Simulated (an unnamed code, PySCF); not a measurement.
C$_{3}$H$_{7}$FSi, singlet, geometry from GFN2-xTB, with bond 10-4 at 1.4 times its length. Base run: CASSCF(6,4)/6-31G (PySCF).

PySCF was given this input:
```python
from pyscf import gto, scf, mcscf
import numpy

mol = gto.M(
    atom='''
Si    0.346663    0.333654   -0.426387
C     1.721453   -0.949895   -0.650673
F     0.643178    1.117031    0.959963
C    -1.341943   -0.475944   -0.258090
C    -2.120028   -0.368145    0.808899
H     0.372096    1.389483   -1.433819
H     1.610162   -1.493813   -1.583507
H     2.698138   -0.474290   -0.661629
H     1.719792   -1.677237    0.157417
H    -1.837141   -1.304084   -1.428462
H    -1.817783    0.209350    1.667282
H    -3.085523   -0.846556    0.877261
''',
    basis='6-31g',
    charge=0,
    spin=0,
    verbose=4,
)

mf = scf.RHF(mol)
mf.kernel()
mc = mcscf.CASSCF(mf, 4, 6)
mc.fix_spin_(ss=0.0)
mc.kernel()
occ = numpy.linalg.eigvalsh(mc.fcisolver.make_rdm1(mc.ci, mc.ncas, mc.nelecas))[::-1]
ss = mc.fcisolver.spin_square(mc.ci, mc.ncas, mc.nelecas)[0]
print('natural occupations', occ.round(4), ' <S^2>', round(ss, 4))
```

Programs used: unnamed code, PySCF; a row that names a program was run with it.

The base run was repeated with changes; each row names its change, and settings that it needs were set with it.

| change | ΔE vs base (mEh) | natural occupations | <S^2> of the state |
|---|---|---|---|
| base | 0.000 | 2.00 2.00 1.91 0.09 | 0.00 |
| code = unnamed | 0.017 | - | - |
| active space = 6 electrons, 8 orbitals | (withheld) | (withheld) | 0.00 |
| fix_spin_ = off | 0.000 | 2.00 2.00 1.91 0.09 | 0.00 |
| state_average = 2 states | 7.825 | - | - |
| conv_tol = 1e-5 | 0.021 | 2.00 2.00 1.91 0.09 | 0.00 |
| orbitals = fixed (CASCI) | (withheld) | 2.00 2.00 1.95 0.05 | 0.00 |
| active space = 6 electrons, 5 orbitals | (withheld) | (withheld) | 0.00 |
| code = unnamed; correction = SC-NEVPT2, all electrons | -428.8 | - | - |
| start = MP2 natural orbitals | 0.000 | 2.00 2.00 1.91 0.09 | 0.00 |
| orbitals = fixed (CASCI); correction = SC-NEVPT2 | -428.7 | 2.00 2.00 1.95 0.05 | 0.00 |

**Question.** Complete the blanks.

**Answer.** 
- active space = 6 electrons, 8 orbitals, ΔE vs base (mEh): -64.794
- active space = 6 electrons, 8 orbitals, natural occupations: 1.98 1.93 1.91 0.09 0.07 0.02 0.01 0.00
- orbitals = fixed (CASCI), ΔE vs base (mEh): 17.115
- active space = 6 electrons, 5 orbitals, ΔE vs base (mEh): -32.772
- active space = 6 electrons, 5 orbitals, natural occupations: 2.00 1.93 1.91 0.09 0.07

Active orbitals are taken around the Fermi level unless the row says otherwise; CASSCF can end in different local minima, and two programs can end on different orbitals. State-averaged rows give the lowest state.

The unnamed code warned in this series: other orbitals give a lower active-space energy.
